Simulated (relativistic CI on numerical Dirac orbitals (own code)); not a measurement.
**Energy levels of Sg54+**

These numbers are calculated, not measured: Dirac-Coulomb-Breit CI, separate exchange-only KLI orbitals for each configuration, model QED (radiative potential, 1s self-energy scaled to tabulated hydrogen-like ionisation energies), unscaled Slater integrals (own radial code, finite nucleus).

CI space (outside the closed core [Ar] 3d10 4p6 4d10): 4s2 4f6, 4s2 4f5 5s, 4s2 4f5 5p, 4s 4f7, 4s2 4f5 6s. Levels of other configurations are missing.

The lowest level is 4s2 4f6 3P_0, with 46 % of that term; Hund's rules for 4s2 4f6 give 7F with J = 0, of which the calculation keeps J, while another term leads.

```tsv
No.	Configuration	Term	J	E (cm⁻¹)	%	Lifetime (s)	jj configuration (%)
1	4s2 4f6	3P	0	0	46		4f5/2^6 (98)
2	4s2 4f6	5D	1	208498	54	3.00e-06	4f5/2^5 4f7/2 (98)
3	4s2 4f6	3H	6	284790	21		4f5/2^5 4f7/2 (98)
4	4s2 4f6	5D	2	286756	23	7.97e-05	4f5/2^5 4f7/2 (88)
5	4s2 4f6	3F	3	316835	17	1.59e-03	4f5/2^5 4f7/2 (90)
6	4s2 4f6	3G	4	339090	15	4.50e-03	4f5/2^5 4f7/2 (89)
7	4s2 4f6	3H	5	342850	18	6.05e-04	4f5/2^5 4f7/2 (90)
8	4s2 4f6	7F	0	445514	55	1.15e-06	4f5/2^4 4f7/2^2 (95)
9	4s2 4f6	5D	2	457439	29	1.65e-06	4f5/2^4 4f7/2^2 (89)
10	4s2 4f6	5G	6	485659	28	3.18e-06	4f5/2^4 4f7/2^2 (96)
11	4s2 4f6	7F	3	493758	37	3.25e-06	4f5/2^4 4f7/2^2 (83)
12	4s2 4f6	3K	7	514411	29	4.41e-06	4f5/2^4 4f7/2^2 (99)
13	4s2 4f6	7F	1	514512	27	2.55e-06	4f5/2^4 4f7/2^2 (90)
14	4s2 4f6	7F	4	516876	32	4.05e-06	4f5/2^4 4f7/2^2 (82)
15	4s2 4f6	7F	5	523361	23	4.21e-06	4f5/2^4 4f7/2^2 (84)
16	4s2 4f6	3M	10	533492	33		4f5/2^4 4f7/2^2 (98)
17	4s2 4f6	3I	5	538502	20	3.59e-06	4f5/2^4 4f7/2^2 (97)
18	4s2 4f6	5D	2	544860	25	5.47e-06	4f5/2^4 4f7/2^2 (95)
19	4s2 4f6	3K	8	545672	25	2.66e-03	4f5/2^4 4f7/2^2 (97)
20	4s2 4f6	3F	3	558603	22	1.00e-05	4f5/2^4 4f7/2^2 (93)
21	4s2 4f6	5H	4	560824	19	1.33e-05	4f5/2^4 4f7/2^2 (93)
22	4s2 4f6	5G	2	566414	26	2.34e-06	4f5/2^4 4f7/2^2 (94)
23	4s2 4f6	3M	9	568315	29	2.06e-03	4f5/2^4 4f7/2^2 (95)
24	4s2 4f6	3H	6	573236	21	4.32e-05	4f5/2^4 4f7/2^2 (93)
25	4s2 4f6	3G	4	577288	25	1.24e-05	4f5/2^4 4f7/2^2 (97)
26	4s2 4f6	3H	5	583639	27	6.52e-06	4f5/2^4 4f7/2^2 (96)
27	4s2 4f6	5G	3	585935	20	2.64e-06	4f5/2^4 4f7/2^2 (93)
28	4s2 4f6	3I	6	587898	30	9.78e-06	4f5/2^4 4f7/2^2 (96)
29	4s2 4f6	3K	7	593237	27	1.01e-04	4f5/2^4 4f7/2^2 (95)
30	4s2 4f6	3L	8	596714	29	4.38e-04	4f5/2^4 4f7/2^2 (95)
31	4s2 4f6	5I	6	596867	19	8.97e-06	4f5/2^4 4f7/2^2 (96)
32	4s2 4f6	3H	4	611455	26	3.54e-06	4f5/2^4 4f7/2^2 (94)
33	4s2 4f6	3I	7	629629	23	1.31e-04	4f5/2^4 4f7/2^2 (90)
34	4s2 4f6	3H	5	633319	28	1.67e-05	4f5/2^4 4f7/2^2 (88)
35	4s2 4f6	5G	2	638323	27	1.72e-05	4f5/2^4 4f7/2^2 (90)
36	4s2 4f6	5D	0	640308	53	8.99e-06	4f5/2^4 4f7/2^2 (79)
37	4s2 4f6	3F	3	642840	24	2.67e-05	4f5/2^4 4f7/2^2 (88)
38	4s2 4f6	3K	8	656418	38	1.25e-04	4f5/2^4 4f7/2^2 (88)
39	4s2 4f6	3F	4	659122	29	2.04e-05	4f5/2^4 4f7/2^2 (92)
40	4s2 4f6	3F	4	666908	33	5.37e-06	4f5/2^4 4f7/2^2 (91)
41	4s2 4f6	3G	5	672438	27	1.61e-05	4f5/2^4 4f7/2^2 (93)
42	4s2 4f6	3K	6	683995	25	1.65e-05	4f5/2^4 4f7/2^2 (83)
43	4s2 4f6	3P	1	695521	34	1.28e-05	4f5/2^4 4f7/2^2 (80)
44	4s2 4f6	3F	2	708341	26	1.95e-05	4f5/2^4 4f7/2^2 (85)
45	4s2 4f6	3F	3	720168	23	1.19e-06	4f5/2^3 4f7/2^3 (89)
46	4s2 4f6	7F	1	723001	32	8.88e-07	4f5/2^3 4f7/2^3 (87)
47	4s2 4f6	7F	6	723349	28	1.55e-06	4f5/2^3 4f7/2^3 (86)
48	4s2 4f6	3D	3	738181	26	1.63e-05	4f5/2^4 4f7/2^2 (83)
49	4s2 4f6	7F	4	738720	30	1.73e-06	4f5/2^3 4f7/2^3 (77)
50	4s2 4f6	7F	5	744143	34	1.80e-06	4f5/2^3 4f7/2^3 (81)
51	4s2 4f6	3H	4	750455	42	1.19e-05	4f5/2^4 4f7/2^2 (69)
52	4s2 4f6	3O	10	752637	40	3.75e-06	4f5/2^3 4f7/2^3 (98)
53	4s2 4f6	5L	7	754846	33	2.32e-06	4f5/2^3 4f7/2^3 (94)
54	4s2 4f6	7F	2	757158	21	1.44e-06	4f5/2^3 4f7/2^3 (83)
55	4s2 4f6	5L	8	762769	44	2.68e-06	4f5/2^3 4f7/2^3 (93)
56	4s2 4f6	5L	9	765506	46	4.86e-06	4f5/2^3 4f7/2^3 (94)
57	4s2 4f6	5D	3	774196	31	2.00e-06	4f5/2^3 4f7/2^3 (92)
58	4s2 4f6	3O	11	776328	62	8.54e-06	4f5/2^3 4f7/2^3 (100)
59	4s2 4f6	1Q	12	781523	50	3.30e-01	4f5/2^3 4f7/2^3 (99)
60	4s2 4f6	5G	6	781596	22	4.87e-06	4f5/2^3 4f7/2^3 (55)
61	4s2 4f6	5I	4	784832	28	2.30e-06	4f5/2^3 4f7/2^3 (91)
62	4s2 4f6	3I	5	786141	25	1.81e-06	4f5/2^3 4f7/2^3 (94)
63	4s2 4f6	3H	6	786917	18	3.73e-06	4f5/2^3 4f7/2^3 (65)
64	4s2 4f6	5H	5	788347	28	2.40e-06	4f5/2^3 4f7/2^3 (97)
65	4s2 4f6	3F	2	789746	29	7.25e-06	4f5/2^4 4f7/2^2 (64)
66	4s2 4f6	3M	8	795678	31	4.15e-06	4f5/2^3 4f7/2^3 (92)
67	4s2 4f6	3P	0	795908	39	1.71e-06	4f5/2^3 4f7/2^3 (72)
68	4s2 4f6	3K	7	797306	41	4.06e-06	4f5/2^3 4f7/2^3 (98)
69	4s2 4f6	5K	9	798565	31	2.99e-06	4f5/2^3 4f7/2^3 (99)
70	4s2 4f6	5P	1	800807	36	1.64e-06	4f5/2^3 4f7/2^3 (98)
```

Energies count from the lowest computed level; lifetimes are radiative, by E1, M1, E2, M2 decay to levels of this space only; some are left blank where a channel outside the calculation adds to the decay or the decay crosses a small, uncertain gap. Filled j subshells are mostly left out of the jj labels.

The mean weight of the leading LS term, summed over parents, in these 70 levels is 30 %, and that of the leading jj configuration (from the same eigenvectors) 90 %, so jj coupling describes them better and the LS labels are nominal.

At this charge energies of transitions that change n are usually good to better than 1 %, and those within a shell (Δn = 0) to a few per cent.

LS names give the leading component of a level, which can be under half, so a name can repeat, a term be missing and a line seem to break the LS rules.

The run behind this took 1.8 s on one thread (processor not recorded).
